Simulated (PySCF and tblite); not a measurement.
The numbers below are computed, except where a source is named.
C8H5NO, numbered as in [N:1]#[C:2][c:3]1[cH:4][cH:5][c:6]([CH:7]=[O:8])[cH:9][cH:10]1. Conformer-averaged GIAO shifts at 298.15 K against TMS at the same level, unscaled (PySCF, tblite), from 2 protocols:

A: shieldings KT3/pcSseg-1 (IEF-PCM, chloroform); weights PBE0-D3(BJ)/def2-SVP (IEF-PCM, chloroform) // GFN2-xTB; 1 conformer.
B: shieldings WP04/pcSseg-1 (IEF-PCM, chloroform); weights PBE0-D3(BJ)/def2-SVPD (IEF-PCM, chloroform) // PBE0-D3(BJ)/def2-SVP; 1 conformer.

```csv
signal,measured (ppm),A,B
H4/H10,7.85,8.04,7.86
H5/H9,8,8.12,8.03
H7,10.1,10.02,9.62
C4/C10,132.9,129.8,141.7
C5/C9,129.9,125.7,137.7
C6,138.8,130.6,143.3
C7,190.6,182.4,196.2
```

Measured: Stadelmann, Balmer, Riniker, Ebert, PCCP 2022; solvent: CDCl3.

Q: Which protocol comes closest to experiment?

A: For ¹³C protocol A has the smallest mean absolute error, though another scatters less about its mean error. For ¹H protocol A has the smallest mean absolute error, but the gap to the next is too small to matter.
```json
{"nucleus": "¹³C", "ppm": "mean absolute error", "A": "5.9", "B": "6.7"}
{"nucleus": "¹³C", "ppm": "scatter about the mean error", "A": "2.3", "B": "1.7"}
{"nucleus": "¹H", "ppm": "mean absolute error", "A": "0.13", "B": "0.17"}
{"nucleus": "¹H", "ppm": "scatter about the mean error", "A": "0.11", "B": "0.24"}
```

For scale, the study of N#Cc1ccc(C=O)cc1 took 32 s on 1 thread of AMD EPYC 9R45 96-Core, on a host shared with other jobs (rough), launched as `OMP_NUM_THREADS=1 python ens_run.py task.json out`.
